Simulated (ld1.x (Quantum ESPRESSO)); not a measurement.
**Cutoff test, Ca, TM**

- Element: Ca (Z = 20)
- Generator: ld1.x (Quantum ESPRESSO) 7.5
- Type: norm-conserving Troullier–Martins (Kleinman–Bylander form)
- Functional: PBE
- Relativity: scalar-relativistic
- Frozen core: [Ne] 3s2
- Valence charge: 8
- Reference configuration: 3p6 3d0 4s1.75 4p0.25
- Partial waves: 4s (bound): rc 2.85 bohr; 3p (bound): rc 1.65 bohr; 4f channel at 0.05 Ry: rc 2.60 bohr; 3d (bound, empty): rc 1.45 bohr
- Local potential: the d channel
- Core correction: none

Occupied shells without a wave of their own: 4p. They enter only through the test configuration that unscreens the potential.

The pseudo-atom Hamiltonian at the reference potential is diagonalised in spherical Bessel functions j_l(qr) that vanish at 20 bohr, with q² up to the cutoff. All-electron valence levels (Ry): 4s -0.2897, 3p -2.0842, 4p -0.1139, 3d -0.1637.

Q: How do the lowest levels (Ry) of each channel move with the cutoff, and are there ghosts?

A:

```json
{"cutoff (Ry)": "8", "s #1": "-6.2568", "s #2": "-0.2891", "p #1": "-1.5193", "p #2": "-0.0814", "f #1": "0.0870", "f #2": "0.2011", "d #1": "0.0024", "Σ f·Δε (mRy)": "3398.6"}
{"cutoff (Ry)": "10", "s #1": "-7.7226", "s #2": "-0.2895", "p #1": "-1.7097", "p #2": "-0.0917", "f #1": "0.0870", "f #2": "0.2011", "d #1": "-0.0009", "Σ f·Δε (mRy)": "2252.6"}
{"cutoff (Ry)": "15", "s #1": "-9.8903", "s #2": "-0.2897", "p #1": "-1.9893", "p #2": "-0.1077", "f #1": "0.0870", "f #2": "0.2011", "d #1": "-0.0091", "Σ f·Δε (mRy)": "570.5"}
{"cutoff (Ry)": "18", "s #1": "-10.9555", "s #2": "-0.2897", "p #1": "-2.0376", "p #2": "-0.1106", "f #1": "0.0870", "f #2": "0.2011", "d #1": "-0.0177", "Σ f·Δε (mRy)": "280.4"}
{"cutoff (Ry)": "21", "s #1": "-11.4740", "s #2": "-0.2897", "p #1": "-2.0637", "p #2": "-0.1123", "f #1": "0.0870", "f #2": "0.2011", "d #1": "-0.0256", "Σ f·Δε (mRy)": "123.2"}
{"cutoff (Ry)": "30", "s #1": "-12.2995", "s #2": "-0.2897", "p #1": "-2.0834", "p #2": "-0.1137", "f #1": "0.0870", "f #2": "0.2011", "d #1": "-0.0557", "Σ f·Δε (mRy)": "4.5"}
{"cutoff (Ry)": "35", "s #1": "-12.5581", "s #2": "-0.2897", "p #1": "-2.0839", "p #2": "-0.1138", "f #1": "0.0870", "f #2": "0.2011", "d #1": "-0.0801", "Σ f·Δε (mRy)": "1.3"}
{"cutoff (Ry)": "40", "s #1": "-12.6998", "s #2": "-0.2897", "p #1": "-2.0840", "p #2": "-0.1138", "f #1": "0.0870", "f #2": "0.2011", "d #1": "-0.1057", "Σ f·Δε (mRy)": "1.3"}
{"cutoff (Ry)": "45", "s #1": "-12.7516", "s #2": "-0.2897", "p #1": "-2.0840", "p #2": "-0.1138", "f #1": "0.0870", "f #2": "0.2011", "d #1": "-0.1212", "Σ f·Δε (mRy)": "1.1"}
{"cutoff (Ry)": "55", "s #1": "-12.8034", "s #2": "-0.2897", "p #1": "-2.0841", "p #2": "-0.1138", "f #1": "0.0870", "f #2": "0.2011", "d #1": "-0.1488", "Σ f·Δε (mRy)": "0.5"}
{"cutoff (Ry)": "60", "s #1": "-12.8090", "s #2": "-0.2897", "p #1": "-2.0841", "p #2": "-0.1138", "f #1": "0.0870", "f #2": "0.2011", "d #1": "-0.1550", "Σ f·Δε (mRy)": "0.2"}
{"cutoff (Ry)": "400", "s #1": "-12.8140", "s #2": "-0.2897", "p #1": "-2.0842", "p #2": "-0.1139", "f #1": "0.0870", "f #2": "0.2011", "d #1": "-0.1637", "Σ f·Δε (mRy)": "0.0"}
```

Result: ghost state, extra bound levels that the all-electron valence spectrum of the same l lacks: s at -174.3 eV (a true bound ghost makes a file unfit for plane-wave use); 10 mRy is reached at 30 Ry and 1 mRy at 50 Ry.

The cutoffs count occupied waves only; the empty 3d level needs 60 Ry at the loose tolerance.

Run time: the run behind this took 6.8 s of wall time on one thread (processor not recorded).
